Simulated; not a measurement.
Fe I, configuration [Ne] 3s2 3p5.5 3d6 4s2 5s0.5 (fractional occupations, a model configuration). Method: Dirac Kohn-Sham, PBEsol, spin-unpolarised, spherical densities, point nucleus; open shells fill j = l - 1/2 first; computed with a radial shooting solver on a logarithmic mesh with Libxc functionals.

Normalised radial functions P(r) = r R(r) (large component), r in bohr:

```
   r/bohr * 3p1/2 (the largest magnitude, 1.16, reaches the edge; | marks zero)
 0.006602                             *
 0.007686                             *
 0.008947                             *
  0.01042                             |*
  0.01213                             |*
  0.01412                             |*
  0.01657                             |*
  0.01929                             |*
  0.02245                             | *
  0.02614                             | *
  0.03043                             |  *
  0.03571                             |   *
  0.04157                             |    *
  0.04839                             |     *
  0.05634                             |      *
  0.06559                             |        *
  0.07697                             |         *
   0.0896                             |           *
   0.1043                             |            *
   0.1214                             |             *
   0.1414                             |             *
   0.1659                             |             *
   0.1931                             |           *
   0.2248                             |        *
   0.2617                             |   *
   0.3047                            *|
   0.3547                     *       |
   0.4163               *             |
   0.4846         *                   |
   0.5642    *                        |
   0.6568  *                          |
   0.7646  *                          |
   0.8973    *                        |
    1.045        *                    |
    1.216             *               |
    1.416                 *           |
    1.648                     *       |
    1.934                         *   |
    2.252                           * |
    2.621                            *|
    3.051                             *
    3.552                             *
    4.169                             *
    4.853                             *
     5.65                             *
    6.577                             *
    7.657                             *
    8.914                             *
    10.46                             *
    12.18                             *
    14.18                             *
     16.5                             *
    19.21                             *
    22.55                             *
    26.25                             *
    30.56                             *
```

3p1/2: eigenvalue -66.820 eV, 1 radial node at r = 0.295 bohr, <r> = 0.846 bohr, 90 % of the charge inside 1.30 bohr.

Time and hardware: the run behind this took 0.12 s of wall time on one thread (processor not recorded).
